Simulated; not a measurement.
Molecular dynamics of BrFH$_{4}$Si

The input (input.yaml):

```yaml
crystal:
  periodic: [false, false, false]
  atoms:
    - { symbol: Si, position_ang: [-0.174415, 0.083784, -0.041324] }
    - { symbol: H, position_ang: [0.100496, -0.529491, 1.503907] }
    - { symbol: H, position_ang: [1.255786, 0.478914, -0.031087] }
    - { symbol: F, position_ang: [-0.811847, 1.364709, -0.834269] }
    - { symbol: H, position_ang: [-0.535351, -1.190187, -0.680632] }
    - { symbol: Br, position_ang: [-2.484909, 0.232656, 1.450065] }
    - { symbol: H, position_ang: [-0.82346, -0.323486, 1.684039] }
basis:
  gaussian: { orbitals: def2-SVPD }
hamiltonian:
  xc: b3lyp
  dispersion: d4
md:
  timestep: 0.5
  n_steps: 200
  ensemble: nve
  temperature: 100.0
  initial_velocities: maxwell_boltzmann
  seed: 2415
```

Run as:

```bash
$ dft run input.yaml --threads 4 --pin off --max-ram 5120MiB --backend cpu --events-out ev --progress --plain --runs-dir out
```

It starts at the highest image of a converged band. Of that band: Neighbouring images differ by up to 1.3 eV, so the band resolves the path poorly. A vibrational analysis at the climbing image gives one clearly imaginary mode, 948i cm⁻¹: a first-order saddle point.

Output, in part (step lines, the closing report, with atoms numbered from 0):

```
md step     0: t =     0.00 fs  T =   100.0 K  F+E_penalty+E_count = -80694.55371398 eV  E_kin = 0.064630 eV  conserved = -80694.48908398 eV  (26 SCF iters)
md step     1: t =     0.50 fs  T =    98.2 K  F+E_penalty+E_count = -80694.55256500 eV  E_kin = 0.063486 eV  conserved = -80694.48907882 eV  (28 SCF iters)
md step     2: t =     1.00 fs  T =    92.9 K  F+E_penalty+E_count = -80694.54908454 eV  E_kin = 0.060034 eV  conserved = -80694.48905089 eV  (27 SCF iters)
md step     3: t =     1.50 fs  T =    84.7 K  F+E_penalty+E_count = -80694.54373442 eV  E_kin = 0.054731 eV  conserved = -80694.48900362 eV  (27 SCF iters)
md step     4: t =     2.00 fs  T =    74.8 K  F+E_penalty+E_count = -80694.53727748 eV  E_kin = 0.048333 eV  conserved = -80694.48894488 eV  (27 SCF iters)
md step     5: t =     2.50 fs  T =    64.6 K  F+E_penalty+E_count = -80694.53065065 eV  E_kin = 0.041764 eV  conserved = -80694.48888652 eV  (27 SCF iters)
md step     6: t =     3.00 fs  T =    55.6 K  F+E_penalty+E_count = -80694.52478380 eV  E_kin = 0.035944 eV  conserved = -80694.48884026 eV  (26 SCF iters)
md step     7: t =     3.50 fs  T =    48.9 K  F+E_penalty+E_count = -80694.52040998 eV  E_kin = 0.031594 eV  conserved = -80694.48881601 eV  (27 SCF iters)
[... lines left out ...]
Total energy: -80696.01483826 eV, -2965.5238475826 hartree
Atom 0 at     0.762161     0.175452    -0.855624 Å, force     0.479461     0.057209    -0.065059 eV/Å
Atom 1 at     1.669336     1.299967    -1.167326 Å, force     0.414536    -0.182007    -0.236983 eV/Å
Atom 2 at     0.547848    -0.743746    -2.067332 Å, force    -0.151396     0.523189     0.727241 eV/Å
Atom 3 at    -0.549098     1.068609    -0.409556 Å, force    -0.512196    -0.385619    -0.179106 eV/Å
Atom 4 at     1.240853    -0.571656     0.356539 Å, force    -0.206046     0.014035    -0.328158 eV/Å
Atom 5 at    -2.883726     0.242893     1.698893 Å, force    -0.104382     0.091932    -0.409231 eV/Å
Atom 6 at    -2.893592     0.666441     0.313057 Å, force     0.080024    -0.118739     0.491297 eV/Å
Dipole moment:     0.298145    -0.166490    -0.306926 e Å
```

The steps, from the saved trajectory:

| time (fs) | T (K) | potential energy less start (eV) | conserved less start (meV/atom) |
| --- | --- | --- | --- |
| 0.0 | 100 | 0.000 | 0.00 |
| 3.0 | 56 | 0.029 | 0.03 |
| 6.0 | 50 | 0.033 | 0.02 |
| 9.0 | 38 | 0.040 | 0.03 |
| 12.0 | 53 | 0.030 | 0.04 |
| 15.0 | 137 | -0.024 | 0.02 |
| 18.0 | 255 | -0.100 | 0.05 |
| 21.0 | 502 | -0.260 | -0.02 |
| 24.0 | 665 | -0.364 | 0.06 |
| 27.0 | 1007 | -0.586 | -0.04 |
| 30.0 | 1277 | -0.761 | 0.01 |
| 33.0 | 1599 | -0.969 | -0.01 |
| 36.0 | 1900 | -1.163 | -0.01 |
| 39.0 | 2091 | -1.287 | -0.04 |
| 42.0 | 2117 | -1.303 | 0.00 |
| 45.0 | 2176 | -1.341 | -0.01 |
| 48.0 | 2259 | -1.396 | -0.03 |
| 51.0 | 2250 | -1.389 | 0.03 |
| 54.0 | 2254 | -1.392 | -0.04 |
| 57.0 | 2169 | -1.337 | 0.05 |
| 60.0 | 2362 | -1.463 | -0.05 |
| 63.0 | 2386 | -1.477 | 0.03 |
| 66.0 | 2379 | -1.473 | -0.05 |
| 69.0 | 2186 | -1.348 | 0.01 |
| 72.0 | 2090 | -1.286 | 0.03 |
| 75.0 | 2146 | -1.323 | -0.04 |
| 78.0 | 2109 | -1.298 | 0.04 |
| 81.0 | 2189 | -1.350 | -0.03 |
| 84.0 | 2219 | -1.370 | 0.03 |
| 87.0 | 2389 | -1.479 | -0.04 |
| 90.0 | 2430 | -1.506 | 0.02 |
| 93.0 | 2390 | -1.480 | -0.03 |
| 96.0 | 2267 | -1.401 | 0.03 |
| 99.0 | 2329 | -1.441 | -0.01 |

The run went to its last step. The conserved energy stayed within 0.067 meV per atom of its start (net change -0.021 meV per atom), so the integration is sound. The system heated up, since it started high on the potential surface and ran downhill. A run of 0.1 ps of so small a system gives no equilibrium averages. The orbitals stay closed-shell, which can raise the energy where a bond breaks towards radicals; this wasn't checked here.

The step under study would form Si1–Br6, H2–H7 and break Si1–H2, Br6–H7. These pairs go: Si1–Br6 2.75 → 4.45 Å, H2–H7 0.96 → 4.84 Å, Si1–H2 1.69 → 1.48 Å, Br6–H7 1.77 → 1.45 Å. In the last frame they stand as before the step (other bonds may differ from the relaxed reactants and products). It ends as BrH + FH3Si. Pairs count as bonded within 1.25 times the sum of covalent radii (0.12 Å more for H–H).

Last frame:

```xyz
7
Properties=species:S:1:pos:R:3
Si 0.762 0.175 -0.856
H 1.669 1.300 -1.167
H 0.548 -0.744 -2.067
F -0.549 1.069 -0.410
H 1.241 -0.572 0.356
Br -2.884 0.243 1.699
H -2.894 0.666 0.313
```

Time of the run: 5.2 min on 4 threads of Arm Neoverse V2 (shared host), peak memory 0.29 GiB.
